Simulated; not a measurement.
The numbers below are computed, except where a source is named.
Sg XI, configuration [Rn] 5f10.

Level of theory: Dirac Kohn-Sham, PBE, spin-unpolarised, spherical densities, finite nucleus; open shells are shared between the two j in proportion to 2j + 1; Fermi nuclear charge, rms radius 5.97 fm (estimated from 0.836 A^(1/3) + 0.57 fm) (a radial shooting solver on a logarithmic mesh with Libxc functionals).

Energy parts (hartree):
part                        energy
total                  -40717.5349
kinetic                 54934.3663
electron-nucleus      -109214.2264
Hartree                 14184.1896
exchange-correlation     -621.8644

Orbitals (lengths in bohr, moments of r in powers of bohr; <r^-3> diverges for s and p1/2):
orbital     occ.  eigenvalue (hartree)  <r^-3>      <r^2>
1s1/2          2             -6074.237       -  0.0001705
2s1/2          2             -1207.053       -   0.002446
2p1/2          2             -1172.828       -   0.001613
2p3/2          4             -879.9328   59890   0.002764
3s1/2          2             -322.8072       -    0.01601
3p1/2          2             -306.4349       -    0.01410
3p3/2          4             -236.5158   15850    0.02008
3d3/2          4             -210.8568    2859    0.01479
3d5/2          6             -198.1118    1995    0.01633
4s1/2          2             -93.63901       -    0.07233
4p1/2          2             -85.80658       -    0.07068
4p3/2          4             -66.32155    4522    0.09535
4d3/2          4             -54.06059   789.5    0.09152
4d5/2          6             -50.73779   532.6    0.09876
4f5/2          6             -34.60713   142.0    0.08654
4f7/2          8             -33.65251   130.0    0.08978
5s1/2          2             -27.42095       -     0.2854
5p1/2          2             -24.03704       -     0.2992
5p3/2          4             -18.66212    1245     0.3998
5d3/2          4             -13.69037   193.9     0.4598
5d5/2          6             -12.89135   128.6     0.4960
5f5/2    4.28571              -7.10595   24.63     0.7058
5f7/2    5.71429              -6.94563   22.26     0.7330
6s1/2          2              -8.92392       -      1.156
6p1/2          2              -7.71158       -      1.306
6p3/2          4              -6.47711   284.8      1.735
6d3/2          0              -4.87921   37.96      2.331
6d5/2          0              -4.72256   25.50      2.485
7s1/2          0              -4.19822       -      4.060

The highest occupied level is 6p3/2 at -176.25 eV. The electron density at the nucleus is 2.053e+07 e/bohr^3. Summed over all electrons, <r^2> = 29.84 bohr^2, which gives a Langevin (diamagnetic) susceptibility term of -23.6 x 10^-6 cm^3/mol. The density falls to 0.001 e/bohr^3 at r = 2.52 bohr. For comparison, the ionisation energy in NIST's Atomic Spectra Database is 200 eV (theoretical). In exact Kohn-Sham theory the highest level is minus the ionisation energy, but local and semilocal functionals leave it too shallow, through self-interaction and a potential that decays too fast; potentials with the right tail come closer.

Beside tabulated values, note that spin-unpolarised runs miss the spin-polarisation part of the exchange energy of open shells.

Timing: the run behind this needed 0.18 s on one thread (processor not recorded).
